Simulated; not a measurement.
Job for Al2(mu-NH2)2(Me)4 (C4H16Al2N2), SMILES [CH3][Al]([CH3])[NH2].[CH3][Al]([CH3])[NH2] (of the two monomers; the molecule is their bridged dimer), neutral, multiplicity 1, PBE0/def2-SVPD. The structure is a stationary point at ωB97X-D3(BJ)/def2-SVP. The isomer is the one that the SMILES or the coordinates give; other isomers of the formula were not compared. Other conformers were not sampled.

Input:
```yaml
crystal:
  periodic: [false, false, false]
  atoms:
    - {symbol: Al, position_ang: [0.00000000, -0.00000000, 1.41478717]}
    - {symbol: Al, position_ang: [-0.00000000, 0.00000000, -1.41478717]}
    - {symbol: N, position_ang: [-1.37333319, -0.00000000, 0.00000000]}
    - {symbol: H, position_ang: [-1.98327139, -0.81857274, -0.00000000]}
    - {symbol: H, position_ang: [-1.98327139, 0.81857274, -0.00000000]}
    - {symbol: C, position_ang: [-0.00000000, 1.74134468, 2.33108182]}
    - {symbol: H, position_ang: [0.88489143, 1.87049834, 2.97936474]}
    - {symbol: H, position_ang: [0.00000000, 2.58552273, 1.61760579]}
    - {symbol: H, position_ang: [-0.88489144, 1.87049834, 2.97936474]}
    - {symbol: C, position_ang: [0.00000000, -1.74134468, 2.33108182]}
    - {symbol: H, position_ang: [0.88489144, -1.87049835, 2.97936474]}
    - {symbol: H, position_ang: [-0.88489144, -1.87049835, 2.97936473]}
    - {symbol: H, position_ang: [0.00000000, -2.58552273, 1.61760578]}
    - {symbol: N, position_ang: [1.37333319, 0.00000000, -0.00000000]}
    - {symbol: H, position_ang: [1.98327139, -0.81857274, 0.00000000]}
    - {symbol: H, position_ang: [1.98327139, 0.81857274, 0.00000000]}
    - {symbol: C, position_ang: [-0.00000000, 1.74134468, -2.33108182]}
    - {symbol: H, position_ang: [0.88489144, 1.87049835, -2.97936473]}
    - {symbol: H, position_ang: [-0.88489144, 1.87049835, -2.97936474]}
    - {symbol: H, position_ang: [-0.00000000, 2.58552273, -1.61760578]}
    - {symbol: C, position_ang: [0.00000000, -1.74134468, -2.33108182]}
    - {symbol: H, position_ang: [0.88489144, -1.87049834, -2.97936474]}
    - {symbol: H, position_ang: [-0.00000000, -2.58552273, -1.61760579]}
    - {symbol: H, position_ang: [-0.88489143, -1.87049834, -2.97936474]}
basis:
  gaussian:
    orbitals: def2-SVPD
hamiltonian:
  xc: {name: PBE0}
```

Program output:

```
WARN dft: RAYON_NUM_THREADS=2 ignored (pool sized by the plan → 2); use --threads N
Functional definition: PBE0
integrals: 0.42 GiB planned
2540 factors; their error is unknown
mean field: 3.27 GiB planned
mean field evaluation 1: about -20540.2475 eV, gradient 1.0e2 eV
mean field evaluation 2: about -20529.0060 eV, gradient 1.2e2 eV
mean field evaluation 4: about -20564.2012 eV, gradient 5.3e0 eV
mean field evaluation 8: about -20564.2808 eV, gradient 1.9e-2 eV
mean field evaluation 16: about -20564.3534 eV, gradient 7.2e-5 eV
mean field -20564.35336474 eV, -755.7260471349 hartree, gradient 4.8e-5 eV, S^2 0.000000; 0 other end points of the search recorded, 0 dependent functions left out
reference -20564.35342353 eV, -755.7260492952 hartree; 40, 40 occupied and 256, 256 virtual orbitals, 2540 factors
Total energy: -20564.35342353 eV, -755.7260492952 hartree
```

The run converged.

Cost: around 21 core-seconds (rough).
